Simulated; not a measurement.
A set of 12 reactions (group exchange), with CCSD(T)/CBS values in kJ/mol:

| reaction | ΔE |
| --- | --- |
| `[NH2][GeH2][B](O)O` + CH₄ → `[CH3][GeH2][B](O)O` + NH₃ | 17.9 |
| `CO[SiH](F)O[SiH3]` + `OCCO` → `CO[SiH](O)F` + `OCCO[SiH3]` | 15.5 |
| `CCCCC(O)CC` + `CC` → `CCC(O)CC` + `CCCC` | -1.4 |
| `[AlH2]/[CH]=[CH]/[SnH3]` + `CCCF` → `F[CH2][SnH3]` + `CC/C=[CH]/[AlH2]` | 18.9 |
| `B[SiH](B)O` + `O[BH][AlH2]` → `[BH2][AlH][BH]O` + `B[SiH2]O` | 7.8 |
| `OB(O)[Te]C(F)(F)F` + HCl → `OB(O)[TeH]` + `FC(F)(F)Cl` | 31.1 |
| `BO[SiH2][GeH3]` + `[SiH3][SiH2]S` → `S[SiH2][SiH2][GeH3]` + `BO[SiH3]` | -13.9 |
| `CO[SiH](F)[O][GeH3]` + `C#CCC` → `C#C[SiH](F)OC` + `CC[O][GeH3]` | 158.3 |
| `[NH2][GaH][SiH3]` + `[CH3][AlH2]` → `[AlH2][CH2][SiH3]` + `[NH2][GaH2]` | 10.6 |
| `[OH][Sn]([OH])([OH])[Cl]` + CH₄ → `[CH3][Sn]([OH])([OH])[OH]` + HCl | 89.4 |
| `BO` + `CBCl` → `BB(C)Cl` + H₂O | 153.6 |
| `BO[SiH](N)[SiH3]` + `CC1C[SiH2]1` → `[SiH3]CC1C[SiH2]1` + `BO[SiH2]N` | 0.3 |

Computed with an electronic-structure code on PBE0-D4/def2-TZVP structures; ΔE is electronic, products minus reactants. CCSD(T)/CBS is the MP2 limit (def2-TZVPP, def2-QZVPP) plus CCSD(T) − MP2 in def2-TZVPP, frozen cores. This one scheme is used for every species. Double bonds are as drawn, so ΔE can hold a change between cis and trans. DFT in def2-TZVPP. B3LYP here is the variant with VWN-RPA as its local correlation; programs differ in this. def2 core potentials past Kr. For Ga, Ge, Sn, Te outer-core shells are correlated without core-valence functions, which leaves a few kJ/mol of doubt a bond. Scalar relativity is left out up to krypton. One conformer a species, not always the lowest.

**Question.** Give the mean, mean absolute and largest difference (level minus CCSD(T)/CBS, kJ/mol) for: PBE-D4, r2SCAN-D4, B3LYP-D4, ωB97M-V, B2PLYP, PBE0, B3LYP, HF/def2-TZVPP, CCSD/def2-TZVPP, HF/def2-QZVPP, MP2/def2-QZVPP, SCS-MP2/def2-QZVPP, MP2/CBS(def2), CCSD/CBS(def2). (Estimate.)

**Answer.** The program gave:
```json
{"level": "PBE-D4", "mean": "0.1", "mean absolute": "5.0", "largest": "14.2"}
{"level": "r2SCAN-D4", "mean": "0.8", "mean absolute": "3.5", "largest": "9.5"}
{"level": "B3LYP-D4", "mean": "1.8", "mean absolute": "3.0", "largest": "6.6"}
{"level": "ωB97M-V", "mean": "0.1", "mean absolute": "2.8", "largest": "7.9"}
{"level": "B2PLYP", "mean": "0.9", "mean absolute": "3.0", "largest": "11.0"}
{"level": "PBE0", "mean": "0.0", "mean absolute": "4.0", "largest": "-12.5"}
{"level": "B3LYP", "mean": "1.2", "mean absolute": "4.7", "largest": "10.2"}
{"level": "HF/def2-TZVPP", "mean": "2.0", "mean absolute": "9.3", "largest": "-20.7"}
{"level": "CCSD/def2-TZVPP", "mean": "-0.1", "mean absolute": "2.3", "largest": "-6.2"}
{"level": "HF/def2-QZVPP", "mean": "2.1", "mean absolute": "9.7", "largest": "21.0"}
{"level": "MP2/def2-QZVPP", "mean": "-0.6", "mean absolute": "2.9", "largest": "-7.7"}
{"level": "SCS-MP2/def2-QZVPP", "mean": "-0.2", "mean absolute": "3.1", "largest": "7.8"}
{"level": "MP2/CBS(def2)", "mean": "-0.5", "mean absolute": "2.5", "largest": "-7.4"}
{"level": "CCSD/CBS(def2)", "mean": "0.1", "mean absolute": "1.0", "largest": "3.4"}
```

The largest T1 diagnostic in the set is 0.015, for `[NH2][GaH][SiH3]` (customary mark 0.02).

CCSD(T)/CBS is a level of theory with its own doubt, and the functionals carry their triple-zeta basis error, so these figures describe this set and don't rank the functionals.

Wall-clock times of runs on species here (2 to 24 atoms): PBE-D4/def2-TZVPP single point (46 runs), 0.25 to 8.5 s each on 2 to 4 threads, plus one NVIDIA H100 GPU for 5 of the runs; B3LYP-D4/def2-TZVPP single point (46 runs), 0.25 to 18 s each on 2 to 4 threads, plus one NVIDIA H100 GPU for 5 of the runs; B97M-V/def2-TZVPP single point (37 runs), 0.55 to 19 s each on 2 to 4 threads, plus one NVIDIA H100 GPU for 3 of the runs; MP2/def2-QZVPP single point (37 runs), 3.4 to 70 s each on 2 to 4 threads, plus one NVIDIA H100 GPU for 6 of the runs; PBE0-D4/def2-TZVP relaxation (46 runs), 0.65 s to 1.7 min each on 2 to 4 threads, plus one NVIDIA H100 GPU for 5 of the runs; PBE0-D4/def2-TZVP vibrational analysis (35 runs), 0.8 s to 6.7 min each on 2 to 4 threads, plus one NVIDIA H100 GPU for one of the runs. They ran on various AMD EPYC, Arm Neoverse and Intel Xeon processors (where recorded). Some hosts and some GPUs were shared, and the program was a development build.
